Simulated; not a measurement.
`N=C([SiH3])BO` + `[SiH3][Al]([SiH3])[SiH3]` → `O[BH][Al]([SiH3])[SiH3]` + `N=C([SiH3])[SiH3]`  (redistribution)

Computed with an electronic-structure code on PBE0-D4/def2-TZVP structures; ΔE is electronic, products minus reactants. CCSD(T)/CBS adds triple-zeta CCSD(T) − MP2 to the extrapolated MP2 energy (def2 sets, frozen cores). DFT in def2-TZVPP. One conformer a species, not always the lowest.

| level | ΔE (kJ/mol) | difference from CCSD(T)/CBS |
| --- | --- | --- |
| PBE-D4 | 67.9 | 1.4 |
| r2SCAN-D4 | 69.8 | 3.3 |
| PBE0-D4 | 70.7 | 4.2 |
| ωB97X-V | 66.8 | 0.3 |
| ωB97M-V | 64.5 | -2.0 |
| r2SCAN | 69.7 | 3.2 |
| PBE0 | 70.4 | 3.9 |
| MP2/def2-TZVPP | 66.7 | 0.2 |
| SCS-MP2/def2-TZVPP | 64.7 | -1.8 |
| CCSD/def2-TZVPP | 68.5 | 2.0 |
| CCSD(T)/def2-TZVPP | 68.2 | 1.7 |
| HF/def2-QZVPP | 68.3 | 1.8 |
| MP2/def2-QZVPP | 65.4 | -1.1 |
| HF/CBS(def2) | 68.2 | 1.7 |
| MP2/CBS(def2) | 65.0 | -1.5 |
| CCSD/CBS(def2) | 66.8 | 0.3 |
| CCSD(T)/CBS | 66.5 | 0 |

Largest T1 diagnostic among the species: 0.015.

CCSD(T)/CBS has its own doubt, a few kJ/mol and more with outer-core shells, so smaller differences from it don't rank the levels.

Wall-clock times of runs on species here (11 to 13 atoms): PBE-D4/def2-TZVPP single point (4 runs), 2.6 to 4.2 s each; CCSD(T)/def2-TZVPP single point (4 runs), 97 s to 9.1 min each. They ran on 2 to 4 threads of various AMD EPYC and Arm Neoverse processors. The hosts were shared, and the program was a development build.
